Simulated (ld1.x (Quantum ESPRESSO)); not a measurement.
## Configuration tests for lutetium (Lu) (TM semilocal)

```
Element                 : lutetium
Generator               : ld1.x (Quantum ESPRESSO) 7.5
Type                    : norm-conserving Troullier–Martins (semilocal form)
Functional              : PBE
Relativity              : scalar-relativistic
Frozen core             : [Kr] 4d10
Valence charge          : 25
Reference configuration : 4f14 5s2 5p6 5d1 6s1 6p1
Partial waves           : 5s (bound): rc 1.45 bohr; 5p (bound): rc 1.40 bohr; 4f (bound): rc 0.75 bohr; 5d (bound): rc 2.70 bohr
Local potential         : the d channel
Core correction         : Bessel-smoothed model core, default radius (core density twice the valence density)
```

Occupied shells without a wave of their own: 6p, 6s. They enter only through the test configuration that unscreens the potential, and ld1.x also counts them in the model core charge.

Energies are relative to the spin-unpolarised reference configuration 4f14 5s2 5p6 5d1 6s1 6p1; without spin polarisation the order of configurations can differ from experiment. The frozen-core shift is the all-electron ΔE with the core orbitals held at their reference shape minus the fully relaxed ΔE.

ld1.x takes every shell without a wave as core, so the model core holds the 6p, 6s electrons as well and exchange and correlation see them twice. This cancels in the reference configuration, but the file is broken for other ones, and its errors say nothing about a proper core correction.

```json
{"valence configuration": "4f14 5s2 5p6 5d1 6s2 6p0", "charge": "0", "ΔE all-electron (eV)": "-3.419", "error AE − PS (meV)": "+136", "frozen-core shift (meV)": "-1.0"}
{"valence configuration": "4f14 5s2 5p6 5d1 6s1 6p0", "charge": "+1", "ΔE all-electron (eV)": "3.946", "error AE − PS (meV)": "-173", "frozen-core shift (meV)": "+1.7"}
{"valence configuration": "4f14 5s2 5p6 5d1 6s0 6p0", "charge": "+2", "ΔE all-electron (eV)": "17.225", "error AE − PS (meV)": "-828", "frozen-core shift (meV)": "+6.2"}
{"valence configuration": "4f14 5s2 5p6 5d0 6s0 6p0", "charge": "+3", "ΔE all-electron (eV)": "37.182", "error AE − PS (meV)": "-1201", "frozen-core shift (meV)": "+11"}
{"valence configuration": "4f14 5s2 5p6 5d1.5 6s1.5 6p0", "charge": "0", "ΔE all-electron (eV)": "-1.939", "error AE − PS (meV)": "+54", "frozen-core shift (meV)": "+0.4"}
{"valence configuration": "4f14 5s2 5p6 5d1 6s0 6p1", "charge": "+1", "ΔE all-electron (eV)": "8.193", "error AE − PS (meV)": "-315", "frozen-core shift (meV)": "+2.7"}
{"valence configuration": "4f14 5s1 5p6 5d1 6s2 6p0", "charge": "+1", "ΔE all-electron (eV)": "63.645", "error AE − PS (meV)": "+110", "frozen-core shift (meV)": "+52"}
```

Levels in the configuration 4f14 5s2 5p6 5d0 6s0 6p0:

```tsv
level	all-electron (eV)	pseudo (eV)
4f	-36.205	-36.440
5s	-87.705	-87.977
5p	-57.962	-58.247
```

A variational frozen-core shift is positive and of second order in the change. This column holds negative values, so the frozen-core run of ld1.x carries numerical noise or an error of first order here, and the column gives no more than the rough size of the effect.

The calculation behind this took 5.6 s on one thread (processor not recorded).
